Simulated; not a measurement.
Relaxation of C2H3FSi2 (drawn as [CH][Si@]1(F)C=[SiH]1). Method: PBE0/def2-TZVP, restricted as run.

Input:
```yaml
crystal:
  periodic: [false, false, false]
  atoms:
    - { symbol: F, position_ang: [-0.8981, 1.9569, -0.5123] }
    - { symbol: C, position_ang: [-1.8511, -0.8535, 0.2978] }
    - { symbol: Si, position_ang: [1.2939, 0.0292, 0.6042] }
    - { symbol: C, position_ang: [0.8916, -0.3392, -1.116] }
    - { symbol: Si, position_ang: [-0.4997, 0.3731, -0.093] }
    - { symbol: H, position_ang: [-2.4187, -0.5056, 1.185] }
    - { symbol: H, position_ang: [2.2597, 0.0525, 1.7127] }
    - { symbol: H, position_ang: [1.2223, -0.7135, -2.0784] }
basis:
  gaussian: { orbitals: def2-TZVP }
hamiltonian:
  xc: pbe0
magnetization:
  spin_polarized: false
relax:
  f_tol: 0.004
  max_steps: 150
  escape_saddle: false
```

Output:

```
[...]
these checks for a lower state are left out or cut short: starts, cluster_reference, orbital_swaps, neighbouring_geometries, increment
integrals: 0.11 GiB planned
1184 factors; their error is unknown
mean field: 0.93 GiB planned
mean field evaluation 64: about -20582.8844 eV, gradient 5.6e-1 eV
mean field -20582.96550617 eV, -756.4100307168 hartree, gradient 1.9e-5 eV, S^2 0.000000; 0 other end points of the search recorded, 0 dependent functions left out
the calculation of the forces begins
reference -20582.96553669 eV, -756.4100318383 hartree; 26, 26 occupied and 159, 159 virtual orbitals, 1184 factors
relax step   7: F+E_penalty+E_count = -20582.96550617 eV  Δ(F+E_penalty+E_count) = -8.389e-1 eV  max|allowed force component| = 1.668e0 eV/Å  Δτ_max = 0.1947 Å  (40 SCF iters, accepted)
these checks for a lower state are left out or cut short: starts, cluster_reference, orbital_swaps, neighbouring_geometries, increment
integrals: 0.11 GiB planned
1184 factors; their error is unknown
mean field: 0.93 GiB planned
mean field -20583.71649346 eV, -756.4376289906 hartree, gradient 1.7e-5 eV, S^2 0.000000; 0 other end points of the search recorded, 0 dependent functions left out
the calculation of the forces begins
reference -20583.71652375 eV, -756.4376301037 hartree; 26, 26 occupied and 159, 159 virtual orbitals, 1184 factors
relax step   8: F+E_penalty+E_count = -20583.71649346 eV  Δ(F+E_penalty+E_count) = -7.510e-1 eV  max|allowed force component| = 1.033e0 eV/Å  Δτ_max = 0.1990 Å  (41 SCF iters, accepted)
these checks for a lower state are left out or cut short: starts, cluster_reference, orbital_swaps, neighbouring_geometries, increment
integrals: 0.10 GiB planned
1184 factors; their error is unknown
mean field: 0.93 GiB planned
mean field -20583.98911071 eV, -756.4476474897 hartree, gradient 1.6e-5 eV, S^2 0.000000; 0 other end points of the search recorded, 0 dependent functions left out
the calculation of the forces begins
reference -20583.98914085 eV, -756.4476485974 hartree; 26, 26 occupied and 159, 159 virtual orbitals, 1184 factors
relax step   9: F+E_penalty+E_count = -20583.98911071 eV  Δ(F+E_penalty+E_count) = -2.726e-1 eV  max|allowed force component| = 1.688e0 eV/Å  Δτ_max = 0.1949 Å  (40 SCF iters, accepted)
these checks for a lower state are left out or cut short: starts, cluster_reference, orbital_swaps, neighbouring_geometries, increment
integrals: 0.10 GiB planned
1184 factors; their error is unknown
mean field: 0.92 GiB planned
mean field -20584.12525397 eV, -756.4526506622 hartree, gradient 1.3e-5 eV, S^2 0.000000; 0 other end points of the search recorded, 0 dependent functions left out
the calculation of the forces begins
reference -20584.12528354 eV, -756.4526517488 hartree; 26, 26 occupied and 159, 159 virtual orbitals, 1184 factors
relax step  10: F+E_penalty+E_count = -20584.12525397 eV  Δ(F+E_penalty+E_count) = -1.361e-1 eV  max|allowed force component| = 1.151e0 eV/Å  Δτ_max = 0.1996 Å  (41 SCF iters, accepted)
these checks for a lower state are left out or cut short: starts, cluster_reference, orbital_swaps, neighbouring_geometries, increment
integrals: 0.10 GiB planned
1184 factors; their error is unknown
mean field: 0.92 GiB planned
mean field evaluation 96: about -20584.1097 eV, gradient 9.0e-2 eV
mean field -20584.18522221 eV, -756.4548544544 hartree, gradient 1.5e-5 eV, S^2 0.000000; 0 other end points of the search recorded, 0 dependent functions left out
the calculation of the forces begins
reference -20584.18525162 eV, -756.4548555352 hartree; 26, 26 occupied and 159, 159 virtual orbitals, 1184 factors
relax step  11: F+E_penalty+E_count = -20584.18522221 eV  Δ(F+E_penalty+E_count) = -5.997e-2 eV  max|allowed force component| = 5.525e-1 eV/Å  Δτ_max = 0.0650 Å  (34 SCF iters, accepted)
these checks for a lower state are left out or cut short: starts, cluster_reference, orbital_swaps, neighbouring_geometries, increment
integrals: 0.10 GiB planned
1184 factors; their error is unknown
mean field: 0.92 GiB planned
mean field -20584.24224931 eV, -756.4569501618 hartree, gradient 1.3e-5 eV, S^2 0.000000; 0 other end points of the search recorded, 0 dependent functions left out
the calculation of the forces begins
reference -20584.24227841 eV, -756.4569512310 hartree; 26, 26 occupied and 159, 159 virtual orbitals, 1184 factors
relax step  12: F+E_penalty+E_count = -20584.24224931 eV  Δ(F+E_penalty+E_count) = -5.703e-2 eV  max|allowed force component| = 2.452e-1 eV/Å  Δτ_max = 0.2000 Å  (39 SCF iters, accepted)
these checks for a lower state are left out or cut short: starts, cluster_reference, orbital_swaps, neighbouring_geometries, increment
integrals: 0.10 GiB planned
1184 factors; their error is unknown
mean field: 0.92 GiB planned
mean field -20584.16146503 eV, -756.4539813939 hartree, gradient 1.4e-5 eV, S^2 0.000000; 0 other end points of the search recorded, 0 dependent functions left out
the calculation of the forces begins
reference -20584.16149466 eV, -756.4539824828 hartree; 26, 26 occupied and 159, 159 virtual orbitals, 1184 factors
relax step  13: F+E_penalty+E_count = -20584.16146503 eV  Δ(F+E_penalty+E_count) = +8.078e-2 eV  max|allowed force component| = 5.997e-1 eV/Å  Δτ_max = 0.1818 Å  (39 SCF iters, rejected (line search))
these checks for a lower state are left out or cut short: starts, cluster_reference, orbital_swaps, neighbouring_geometries, increment
integrals: 0.10 GiB planned
1184 factors; their error is unknown
mean field: 0.92 GiB planned
mean field -20584.25425505 eV, -756.4573913643 hartree, gradient 2.6e-5 eV, S^2 0.000000; 0 other end points of the search recorded, 0 dependent functions left out
the calculation of the forces begins
reference -20584.25428422 eV, -756.4573924366 hartree; 26, 26 occupied and 159, 159 virtual orbitals, 1184 factors
relax step  14: F+E_penalty+E_count = -20584.25425505 eV  Δ(F+E_penalty+E_count) = -1.201e-2 eV  max|allowed force component| = 3.241e-2 eV/Å  Δτ_max = 0.0909 Å  (33 SCF iters, accepted)
these checks for a lower state are left out or cut short: starts, cluster_reference, orbital_swaps, neighbouring_geometries, increment
integrals: 0.10 GiB planned
1184 factors; their error is unknown
mean field: 0.92 GiB planned
mean field evaluation 128: about -20584.2544 eV, gradient 1.3e-4 eV
mean field -20584.25438607 eV, -756.4573961795 hartree, gradient 1.2e-5 eV, S^2 0.000000; 0 other end points of the search recorded, 0 dependent functions left out
the calculation of the forces begins
reference -20584.25441547 eV, -756.4573972598 hartree; 26, 26 occupied and 159, 159 virtual orbitals, 1184 factors
relax step  15: F+E_penalty+E_count = -20584.25438607 eV  Δ(F+E_penalty+E_count) = -1.310e-4 eV  max|allowed force component| = 4.236e-2 eV/Å  Δτ_max = 0.0462 Å  (35 SCF iters, accepted)
these checks for a lower state are left out or cut short: starts, cluster_reference, orbital_swaps, neighbouring_geometries, increment
integrals: 0.10 GiB planned
1184 factors; their error is unknown
mean field: 0.92 GiB planned
mean field -20584.25520482 eV, -756.4574262680 hartree, gradient 1.3e-5 eV, S^2 0.000000; 0 other end points of the search recorded, 0 dependent functions left out
the calculation of the forces begins
reference -20584.25523425 eV, -756.4574273494 hartree; 26, 26 occupied and 159, 159 virtual orbitals, 1184 factors
relax step  16: F+E_penalty+E_count = -20584.25520482 eV  Δ(F+E_penalty+E_count) = -8.188e-4 eV  max|allowed force component| = 3.216e-3 eV/Å  Δτ_max = 0.0222 Å  (35 SCF iters, accepted)
integrals: 0.10 GiB planned
1184 factors; their error is unknown
mean field: 0.92 GiB planned
mean field -20584.25520482 eV, -756.4574262680 hartree, gradient 2.8e-5 eV, S^2 0.000000; 1 other end points of the search recorded, 0 dependent functions left out
the calculation of the forces begins
reference -20584.25523425 eV, -756.4574273494 hartree; 26, 26 occupied and 159, 159 virtual orbitals, 1184 factors
Total energy: -20584.25523425 eV, -756.4574273494 hartree
Atom 0 at    -1.799091     1.181812    -1.646542 Å, force    -0.000051     0.000514     0.000215 eV/Å
Atom 1 at    -0.935028    -0.099450     0.957701 Å, force    -0.000964    -0.001224     0.003217 eV/Å
Atom 2 at     0.770986    -0.507538     0.705525 Å, force    -0.002083     0.001317    -0.002114 eV/Å
Atom 3 at     0.941999     0.098640    -0.950910 Å, force     0.000543    -0.002327    -0.000807 eV/Å
Atom 4 at    -0.750898     0.494969    -0.686969 Å, force     0.002428     0.001797    -0.000627 eV/Å
Atom 5 at    -1.677727    -0.174527     1.729705 Å, force     0.000027    -0.001425    -0.000068 eV/Å
Atom 6 at     1.753637    -1.158823     1.604164 Å, force    -0.000073     0.001495     0.000442 eV/Å
Atom 7 at     1.696022     0.164818    -1.712674 Å, force     0.000173    -0.000147    -0.000257 eV/Å
Dipole moment:     0.208685    -0.138131     0.190996 e Å
```

Vibrations at the relaxed geometry, end of the output:

```
Total energy: -20584.25522766 eV, -756.4574271072 hartree
Atom 0 at    -1.799090     1.181812    -1.646542 Å, force     0.000047     0.000475     0.000221 eV/Å
Atom 1 at    -0.935028    -0.099450     0.957700 Å, force    -0.000984    -0.001231     0.003303 eV/Å
Atom 2 at     0.770986    -0.507538     0.705525 Å, force    -0.002038     0.001278    -0.002168 eV/Å
Atom 3 at     0.941999     0.098640    -0.950910 Å, force     0.000464    -0.002293    -0.000834 eV/Å
Atom 4 at    -0.750898     0.494968    -0.686969 Å, force     0.002434     0.001789    -0.000596 eV/Å
Atom 5 at    -1.677727    -0.174527     1.729705 Å, force    -0.000013    -0.001399    -0.000104 eV/Å
Atom 6 at     1.753637    -1.158823     1.604164 Å, force    -0.000075     0.001514     0.000433 eV/Å
Atom 7 at     1.696022     0.164818    -1.712674 Å, force     0.000165    -0.000134    -0.000255 eV/Å
Dipole moment:     0.208685    -0.138130     0.190993 e Å
Vibrations: 122.41 142.47 253.37 354.27 492.67 555.54 596.35 596.41 688.34 739.46 844.57 891.84 951.51 1034.86 1048.45 2246.76 3325.80 3326.28 cm⁻¹, zero-point energy 1.128962 eV
```

Outcome: it rearranges (formed C2–Si3); minimum. Another start of this set ends 17.2 kcal/mol lower at this level (F[SiH2]C1=[Si]=C1; Cs). Bonds are judged by distance (1.2 times the sum of covalent radii, 1.32 for bridging hydrogen, 1.5 where pieces are held stiffly; atoms across a flat four-ring of two O, N, S or halogen bridges, and doubly bridged s-block atoms, are not joined). Atom labels in these lines count from 1, the log counts from 0.
